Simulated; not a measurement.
Relaxation of WF4(OH) (multiplicity 2). Method: B3LYP (VWN5)/def2-TZVP with def2 ECPs, unrestricted.

Input:
```yaml
crystal:
  periodic: [false, false, false]
  atoms:
    - { symbol: W, position_ang: [-0.0109, -0.3681, -0.0254] }
    - { symbol: F, position_ang: [1.5637, -1.2491, -0.4271] }
    - { symbol: F, position_ang: [-1.188, 0.2506, 1.3667] }
    - { symbol: F, position_ang: [-1.6677, 0.1852, -1.0144] }
    - { symbol: F, position_ang: [-0.7412, -2.0512, -0.1078] }
    - { symbol: O, position_ang: [0.821, 1.1738, 0.0516] }
    - { symbol: H, position_ang: [1.223, 2.0588, 0.1565] }
basis:
  gaussian: { orbitals: def2-TZVP }
hamiltonian:
  xc: b3lyp5
magnetization:
  spin_polarized: true
  initial_magnetization: 1
relax:
  f_tol: 0.004
  max_steps: 150
  escape_saddle: false
```

Output:

```
[...]
these checks for a lower state are left out or cut short: starts, cluster_reference, orbital_swaps, neighbouring_geometries, increment
integrals: 0.12 GiB planned
1212 factors; their error is unknown
mean field: 1.39 GiB planned
mean field evaluation 160: about -14762.9409 eV, gradient 8.2e-6 eV
mean field -14762.94090431 eV, -542.5280715525 hartree, gradient 1.5e-6 eV, S^2 0.752235; 0 other end points of the search recorded, 0 dependent functions left out
the calculation of the forces begins
reference -14762.94113157 eV, -542.5280799042 hartree; 30, 29 occupied and 171, 172 virtual orbitals, 1212 factors
relax step  14: F+E_penalty+E_count = -14762.94090431 eV  Δ(F+E_penalty+E_count) = -1.752e-2 eV  max|allowed force component| = 1.071e0 eV/Å  Δτ_max = 0.1972 Å  (75 SCF iters, accepted)
these checks for a lower state are left out or cut short: starts, cluster_reference, orbital_swaps, neighbouring_geometries, increment
integrals: 0.12 GiB planned
1212 factors; their error is unknown
mean field: 1.40 GiB planned
mean field -14763.10117202 eV, -542.5339612825 hartree, gradient 1.7e-6 eV, S^2 0.752096; 0 other end points of the search recorded, 0 dependent functions left out
the calculation of the forces begins
reference -14763.10140389 eV, -542.5339698034 hartree; 30, 29 occupied and 171, 172 virtual orbitals, 1212 factors
relax step  15: F+E_penalty+E_count = -14763.10117202 eV  Δ(F+E_penalty+E_count) = -1.603e-1 eV  max|allowed force component| = 1.812e0 eV/Å  Δτ_max = 0.1997 Å  (81 SCF iters, accepted)
these checks for a lower state are left out or cut short: starts, cluster_reference, orbital_swaps, neighbouring_geometries, increment
integrals: 0.12 GiB planned
1212 factors; their error is unknown
mean field: 1.40 GiB planned
mean field evaluation 192: about -14763.1381 eV, gradient 1.3e-5 eV
mean field -14763.13811325 eV, -542.5353188474 hartree, gradient 1.3e-5 eV, S^2 0.752311; 0 other end points of the search recorded, 0 dependent functions left out
the calculation of the forces begins
reference -14763.13834371 eV, -542.5353273167 hartree; 30, 29 occupied and 171, 172 virtual orbitals, 1212 factors
relax step  16: F+E_penalty+E_count = -14763.13811325 eV  Δ(F+E_penalty+E_count) = -3.694e-2 eV  max|allowed force component| = 9.486e-1 eV/Å  Δτ_max = 0.1955 Å  (54 SCF iters, accepted)
these checks for a lower state are left out or cut short: starts, cluster_reference, orbital_swaps, neighbouring_geometries, increment
integrals: 0.12 GiB planned
1212 factors; their error is unknown
mean field: 1.39 GiB planned
mean field -14762.96538669 eV, -542.5289712636 hartree, gradient 4.7e-6 eV, S^2 0.752284; 0 other end points of the search recorded, 0 dependent functions left out
the calculation of the forces begins
reference -14762.96561840 eV, -542.5289797788 hartree; 30, 29 occupied and 171, 172 virtual orbitals, 1212 factors
relax step  17: F+E_penalty+E_count = -14762.96538669 eV  Δ(F+E_penalty+E_count) = +1.727e-1 eV  max|allowed force component| = 2.724e0 eV/Å  Δτ_max = 0.1964 Å  (61 SCF iters, rejected (line search))
these checks for a lower state are left out or cut short: starts, cluster_reference, orbital_swaps, neighbouring_geometries, increment
integrals: 0.12 GiB planned
1212 factors; their error is unknown
mean field: 1.40 GiB planned
mean field -14763.22586545 eV, -542.5385436815 hartree, gradient 3.9e-6 eV, S^2 0.752142; 0 other end points of the search recorded, 0 dependent functions left out
the calculation of the forces begins
reference -14763.22609600 eV, -542.5385521538 hartree; 30, 29 occupied and 171, 172 virtual orbitals, 1212 factors
relax step  18: F+E_penalty+E_count = -14763.22586545 eV  Δ(F+E_penalty+E_count) = -8.775e-2 eV  max|allowed force component| = 5.234e-1 eV/Å  Δτ_max = 0.0954 Å  (57 SCF iters, accepted)
these checks for a lower state are left out or cut short: starts, cluster_reference, orbital_swaps, neighbouring_geometries, increment
integrals: 0.12 GiB planned
1212 factors; their error is unknown
mean field: 1.39 GiB planned
mean field evaluation 224: about -14763.2341 eV, gradient 1.5e-4 eV
mean field -14763.23409144 eV, -542.5388459809 hartree, gradient 1.1e-5 eV, S^2 0.752168; 0 other end points of the search recorded, 0 dependent functions left out
the calculation of the forces begins
reference -14763.23432187 eV, -542.5388544489 hartree; 30, 29 occupied and 171, 172 virtual orbitals, 1212 factors
relax step  19: F+E_penalty+E_count = -14763.23409144 eV  Δ(F+E_penalty+E_count) = -8.226e-3 eV  max|allowed force component| = 1.354e-1 eV/Å  Δτ_max = 0.0729 Å  (56 SCF iters, accepted)
these checks for a lower state are left out or cut short: starts, cluster_reference, orbital_swaps, neighbouring_geometries, increment
integrals: 0.12 GiB planned
1212 factors; their error is unknown
mean field: 1.40 GiB planned
mean field -14763.23651949 eV, -542.5389352102 hartree, gradient 2.4e-5 eV, S^2 0.752135; 0 other end points of the search recorded, 0 dependent functions left out
the calculation of the forces begins
reference -14763.23674973 eV, -542.5389436714 hartree; 30, 29 occupied and 171, 172 virtual orbitals, 1212 factors
relax step  20: F+E_penalty+E_count = -14763.23651949 eV  Δ(F+E_penalty+E_count) = -2.428e-3 eV  max|allowed force component| = 9.283e-2 eV/Å  Δτ_max = 0.0399 Å  (49 SCF iters, accepted)
these checks for a lower state are left out or cut short: starts, cluster_reference, orbital_swaps, neighbouring_geometries, increment
integrals: 0.12 GiB planned
1212 factors; their error is unknown
mean field: 1.40 GiB planned
mean field -14763.23983249 eV, -542.5390569608 hartree, gradient 2.6e-5 eV, S^2 0.752141; 0 other end points of the search recorded, 0 dependent functions left out
the calculation of the forces begins
reference -14763.24006227 eV, -542.5390654048 hartree; 30, 29 occupied and 171, 172 virtual orbitals, 1212 factors
relax step  21: F+E_penalty+E_count = -14763.23983249 eV  Δ(F+E_penalty+E_count) = -3.313e-3 eV  max|allowed force component| = 4.559e-2 eV/Å  Δτ_max = 0.0308 Å  (48 SCF iters, accepted)
these checks for a lower state are left out or cut short: starts, cluster_reference, orbital_swaps, neighbouring_geometries, increment
integrals: 0.12 GiB planned
1212 factors; their error is unknown
mean field: 1.40 GiB planned
mean field evaluation 256: about -14763.2403 eV, gradient 6.9e-5 eV
mean field -14763.24028429 eV, -542.5390735641 hartree, gradient 2.4e-5 eV, S^2 0.752141; 0 other end points of the search recorded, 0 dependent functions left out
the calculation of the forces begins
reference -14763.24051384 eV, -542.5390819997 hartree; 30, 29 occupied and 171, 172 virtual orbitals, 1212 factors
relax step  22: F+E_penalty+E_count = -14763.24028429 eV  Δ(F+E_penalty+E_count) = -4.518e-4 eV  max|allowed force component| = 1.250e-2 eV/Å  Δτ_max = 0.0158 Å  (45 SCF iters, accepted)
these checks for a lower state are left out or cut short: starts, cluster_reference, orbital_swaps, neighbouring_geometries, increment
integrals: 0.12 GiB planned
1212 factors; their error is unknown
mean field: 1.40 GiB planned
mean field -14763.24031024 eV, -542.5390745177 hartree, gradient 1.5e-5 eV, S^2 0.752140; 0 other end points of the search recorded, 0 dependent functions left out
the calculation of the forces begins
reference -14763.24053978 eV, -542.5390829531 hartree; 30, 29 occupied and 171, 172 virtual orbitals, 1212 factors
relax step  23: F+E_penalty+E_count = -14763.24031024 eV  Δ(F+E_penalty+E_count) = -2.595e-5 eV  max|allowed force component| = 3.433e-3 eV/Å  Δτ_max = 0.0033 Å  (54 SCF iters, accepted)
integrals: 0.12 GiB planned
1212 factors; their error is unknown
mean field: 1.40 GiB planned
mean field evaluation 288: about -14763.2403 eV, gradient 2.6e-3 eV
mean field -14763.24031024 eV, -542.5390745177 hartree, gradient 1.2e-5 eV, S^2 0.752140; 3 other end points of the search recorded, 0 dependent functions left out
the calculation of the forces begins
reference -14763.24053978 eV, -542.5390829531 hartree; 30, 29 occupied and 171, 172 virtual orbitals, 1212 factors
Total energy: -14763.24053978 eV, -542.5390829531 hartree
Atom 0 at    -0.328752    -0.254808    -0.019998 Å, force     0.000103    -0.000036    -0.000061 eV/Å
Atom 1 at     1.115593    -0.685803    -1.201329 Å, force     0.003343    -0.000301    -0.002493 eV/Å
Atom 2 at    -1.770537     0.151478     1.140161 Å, force    -0.003433     0.000553     0.002042 eV/Å
Atom 3 at    -1.385035     0.192034    -1.462009 Å, force    -0.000870     0.000060     0.000273 eV/Å
Atom 4 at    -0.000418    -1.785415     0.951741 Å, force    -0.000322    -0.000120     0.000655 eV/Å
Atom 5 at     0.754322     1.166857     0.522796 Å, force     0.001744    -0.000642    -0.001547 eV/Å
Atom 6 at     1.614726     1.215656     0.068739 Å, force    -0.000565     0.000487     0.001131 eV/Å
Dipole moment:     0.260261     0.088603    -0.077001 e Å
```

Vibrations at the relaxed geometry, end of the output:

```
the calculation of the forces begins
reference -14763.24051276 eV, -542.5390819600 hartree; 30, 29 occupied and 171, 172 virtual orbitals, 1212 factors
Total energy: -14763.24055045 eV, -542.5390833453 hartree
Atom 0 at    -0.328752    -0.254808    -0.019998 Å, force    -0.000018    -0.000114    -0.000021 eV/Å
Atom 1 at     1.115593    -0.685803    -1.201329 Å, force     0.003358    -0.000116    -0.002316 eV/Å
Atom 2 at    -1.770536     0.151478     1.140161 Å, force    -0.003399     0.000538     0.002068 eV/Å
Atom 3 at    -1.385036     0.192034    -1.462009 Å, force    -0.001016     0.000005     0.000138 eV/Å
Atom 4 at    -0.000418    -1.785415     0.951741 Å, force    -0.000366    -0.000178     0.000636 eV/Å
Atom 5 at     0.754322     1.166857     0.522796 Å, force     0.001965    -0.000662    -0.001699 eV/Å
Atom 6 at     1.614726     1.215656     0.068738 Å, force    -0.000524     0.000527     0.001195 eV/Å
Dipole moment:     0.260259     0.088601    -0.077003 e Å
Vibrations: 123.25 131.37 183.46 188.30 236.84 249.63 263.76 616.65 620.29 643.89 691.12 710.03 748.99 910.31 3650.27 cm⁻¹, zero-point energy 0.617947 eV
```

Outcome: the intended bonds are there, in a shape that is distorted trigonal bipyramidal, trans F/F; minimum. Spin–orbit coupling is left out, which matters for heavy atoms. No other multiplicity that converged ends lower. <S²> = 0.75. Bonds are judged by distance (1.2 times the sum of covalent radii, 1.32 for bridging hydrogen, 1.5 where pieces are held stiffly; atoms across a flat four-ring of two O, N, S or halogen bridges, and doubly bridged s-block atoms, are not joined).
